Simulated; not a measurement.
Species: Tc I. Configuration: [Kr] 4d5 5s1.5 6s0.5 (fractional occupations, a model configuration).

Method: scalar-relativistic Kohn-Sham, LDA (Slater exchange, Perdew-Wang correlation), spin-unpolarised, spherical densities, point nucleus; computed with a radial shooting solver on a logarithmic mesh with Libxc functionals.

Energy parts (eV):
| part | energy |
|---|---|
| total | -116496.252 |
| kinetic | 120257.504 |
| electron-nucleus | -280785.614 |
| Hartree | 47399.331 |
| exchange-correlation | -3367.473 |

Orbitals (lengths in bohr, moments of r in powers of bohr; <r^-3> diverges for s and p1/2):
| orbital | occ. | eigenvalue (eV) | <1/r> | <r^-3> |
|---|---|---|---|---|
| 1s | 2 | -20842.59 | 44.66 | - |
| 2s | 2 | -2976.210 | 10.07 | - |
| 2p | 6 | -2665.850 | 9.789 | 2766 |
| 3s | 2 | -519.6080 | 3.474 | - |
| 3p | 6 | -417.7346 | 3.309 | 467.8 |
| 3d | 10 | -252.3228 | 3.081 | 62.67 |
| 4s | 2 | -75.5557 | 1.297 | - |
| 4p | 6 | -47.5705 | 1.153 | 71.04 |
| 4d | 5 | -8.9226 | 0.7953 | 4.926 |
| 5s | 1.5 | -6.9281 | 0.4073 | - |
| 5p | 0 | -2.8379 | 0.2958 | 4.204 |
| 6s | 0.5 | -0.9976 | 0.1224 | - |
| 5d | 0 | -0.2900 | 0.09489 | 0.03197 |

The highest occupied level is 6s at -0.998 eV. The configuration is held as typed, so some empty levels lie below it. The density falls to 0.001 e/bohr^3 at r = 4.50 bohr.

Run time: the run behind this took 0.14 s of wall time on one thread (processor not recorded).
